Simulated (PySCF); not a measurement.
Os(C5H4Me)(CO)2(SnCl3), C8H7Cl3O2OsSn (singlet state).
Structure used (PBE0-D3(BJ)/def2-SVP), in Å, numbered top down from 1:
```xyz
22
C8H7Cl3O2OsSn angstrom
Os    -0.072    0.035   -0.626
C      0.775    0.829    1.333
C      1.735    1.954    1.521
C     -0.658    0.905    1.379
C     -1.203   -0.406    1.290
C     -0.102   -1.326    1.194
C      1.099   -0.568    1.221
H      2.682    1.760    1.000
H      1.959    2.089    2.591
H      1.321    2.897    1.139
H     -1.234    1.826    1.462
H     -2.260   -0.670    1.291
H     -0.177   -2.410    1.101
H      2.107   -0.977    1.162
C      1.343   -0.149   -1.866
O      2.250   -0.261   -2.559
C     -0.846    1.395   -1.684
O     -1.326    2.260   -2.263
Sn    -1.466   -1.755   -1.900
Cl    -0.802   -3.952   -1.304
Cl    -3.726   -1.742   -1.187
Cl    -1.563   -1.779   -4.251
```

Method: PBE0-D3(BJ)/def2-SVP geometry optimisation, gas phase, def2 core potentials past Kr (PySCF).

Question: Which atoms are bound to Os1, and at what distances?

Answer: 8 atoms: C17 1.889 Å, C15 1.890 Å, C4 2.263 Å, C5 2.268 Å, C7 2.269 Å, C6 2.272 Å, C2 2.277 Å, Sn19 2.601 Å. The nearest atom not counted as bound is H11, at 2.99 Å (others tie with it).

Question: List the angles at Os1, the widest 15.

Answer: 
| angle | degrees | distance of the outer atoms (Å) |
| --- | --- | --- |
| C5–Os1–C15 | 155.3 | 4.06 |
| C6–Os1–C17 | 151.0 | 4.03 |
| C2–Os1–Sn19 | 149.4 | 4.71 |
| C7–Os1–C17 | 149.2 | 4.01 |
| C4–Os1–C15 | 144.3 | 3.95 |
| C4–Os1–Sn19 | 124.0 | 4.30 |
| C7–Os1–Sn19 | 119.5 | 4.21 |
| C6–Os1–C15 | 118.5 | 3.58 |
| C5–Os1–C17 | 114.1 | 3.49 |
| C2–Os1–C17 | 112.5 | 3.47 |
| C2–Os1–C15 | 108.6 | 3.39 |
| C7–Os1–C15 | 97.0 | 3.12 |
| C4–Os1–C17 | 96.5 | 3.11 |
| C15–Os1–Sn19 | 90.8 | 3.24 |
| C5–Os1–Sn19 | 90.7 | 3.47 |

Question: Describe the arrangement about Os1 in numbers.

Answer: Angles from 36.4° to 155.3°. Some of the bound atoms are bonded to each other. The Os–C distances aren't all alike: 1.889 to 2.277 Å.

Question: Which atoms are bound to Sn19, and at what distances?

Answer: 4 atoms: Cl22 2.353 Å, Cl21 2.370 Å, Cl20 2.372 Å, Os1 2.601 Å. The nearest atom not counted as bound is C17, at 3.22 Å.

Question: List the angles at Sn19.

Answer: 
```
         angle  degrees  distance of the outer atoms (Å)
 Os1–Sn19–Cl22    121.2                             4.32
 Os1–Sn19–Cl20    111.4                             4.11
 Os1–Sn19–Cl21    111.1                             4.10
Cl21–Sn19–Cl22    105.1                             3.75
Cl20–Sn19–Cl22    104.7                             3.74
Cl20–Sn19–Cl21    101.3                             3.67
```

Question: What is the shape at Sn19?

Answer: Distorted tetrahedral: angles from 101.3° to 121.2°; τ4 = (360° − α − β)/141° = 0.90 with α and β the two widest (0 for a square, 1 for a tetrahedron). The Sn–Cl distances aren't all alike: 2.353 to 2.372 Å.

Question: What are the other bond lengths?

Answer: C2–C3 1.491 Å; C2–C4, C2–C7 1.437 Å; C4–C5, C6–C7 1.421 Å; C5–C6 1.438 Å; C15–O16, C17–O18 1.147 Å. (A selection.)

Question: Give some angles away from the centre.

Answer: Os1–C2–C3 127.7°, Os1–C2–C4 71.0°, C3–C2–C4 126.7°, C4–C2–C7 106.2°, Os1–C4–C2 72.1°, Os1–C4–C5 71.9°, C2–C4–C5 109.3°, Os1–C5–C4 71.5°, Os1–C5–C6 71.7°, C4–C5–C6 107.5°.

Question: What are the rotational constants (commonest isotopes, rigid rotor)?

Answer: A = 451.5, B = 218.6, C = 206.5 MHz: a near-prolate asymmetric top.

Point group: near Cs, missed by 0.30 Å at most; the miss may be what the optimiser left on a soft mode. Charge 0, singlet. Whether it is a minimum is left open (no frequencies).

Time and hardware: the PBE0-D3(BJ)/def2-SVP geometry optimisation behind this (22 atoms in its input) took 12 min (wall time) on 2 threads of Intel Xeon 6975P-C, with a peak memory of 2.6 GiB. The host was shared with other jobs, which can slow a run.
